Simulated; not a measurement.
Calculated with an electronic-structure code (gas phase, PBE0-D4/def2-TZVP geometries, no zero-point term in ΔE). CBS: MP2 limit from def2 TZ/QZ plus the TZ coupled-cluster correction, frozen cores. This one scheme is used for every species, atoms too. For atomizations the MP2-based limit and the directly extrapolated one differ by several kJ/mol either way, and by 10 to 25 for some Ge, Se and Sn compounds, so smaller differences from it don't rank the levels. Functionals use def2-TZVPP. Open shells (•) are unrestricted, without spin–orbit coupling. Spin–orbit coupling would lower the free atoms: a little for C, Si. One conformer a species, not always the lowest.

`C=CN([SiH3])C(C)(C)C` → 6 C• + 15 H• + N• + Si•  (atomization)

`C=CN([SiH3])C(C)(C)C`:

Z-matrix (Å, degrees):
```
Si
N 1 1.740
H 1 1.489 2 113.4
H 1 1.480 2 107.5 3 -120.5
H 1 1.488 2 110.9 3 120.6
C 2 1.483 1 122.9 3 -79.5
C 2 1.390 1 120.2 3 108.6
C 6 1.527 2 110.1 1 -97.8
C 6 1.525 2 109.4 1 22.4
C 6 1.528 2 109.8 1 140.3
C 7 1.333 2 127.4 1 -32.4
H 7 1.088 2 114.5 1 146.5
H 8 1.093 6 110.7 2 -179.3
H 8 1.092 6 110.4 2 60.7
H 8 1.092 6 111.4 2 -59.5
H 9 1.092 6 109.5 2 177.3
H 9 1.092 6 112.2 2 -63.7
H 9 1.093 6 111.0 2 58.3
H 10 1.091 6 112.3 2 64.3
H 10 1.092 6 110.4 2 -56.2
H 10 1.092 6 109.8 2 -175.8
H 11 1.081 7 119.6 2 176.0
H 11 1.083 7 122.9 2 -3.1
```

```
           level  ΔE (kJ/mol)
     LDA (SPW92)      10124.5
       revPBE-D4       8894.4
         PBE0-D4       8961.7
          r2SCAN       8907.4
         r2SCANh       8870.5
         r2SCAN0       8818.3
CCSD(T)/def2-SVP       8533.0
    HF/CBS(def2)       6630.0
```

Q: What does CCSD(T)/CBS give? (Estimate.)

A: the program gave: +8914.6 kJ/mol. The listed levels differ from it by 1209.9, -20.2, 47.1, -7.2, -44.1, -96.3, -381.6, -2284.6 kJ/mol.

Largest T1 diagnostic among the species: 0.012.

At CCSD(T), def2-SVP lies −381.6 kJ/mol from the extrapolated value and def2-TZVPP −202.9 kJ/mol: correlation converges slowly with the basis, and small sets miss more of it in the bonded molecule than in its fragments. From r2SCAN to r2SCAN0 (25 % exact exchange), in def2-TZVPP and without D4, ΔE moves by −89.1 kJ/mol: exact exchange takes away binding that semilocal exchange gives to molecules.

Wall times of runs on species here (23 atoms): CCSD(T)/def2-SVP single point, 3.9 s; revPBE-D4/def2-TZVPP single point, 4.6 s; PBE0-D4/def2-TZVPP single point, 6.5 s; PBE-D4/def2-TZVPP single point, 7.5 s; PBE0-D4/def2-TZVP relaxation, 22 s; CCSD(T)/def2-TZVPP single point, 42 s. They ran on one NVIDIA H100 GPU, with 4 threads of AMD EPYC 7R13. The hosts and some GPUs were shared, and the program was a development build.
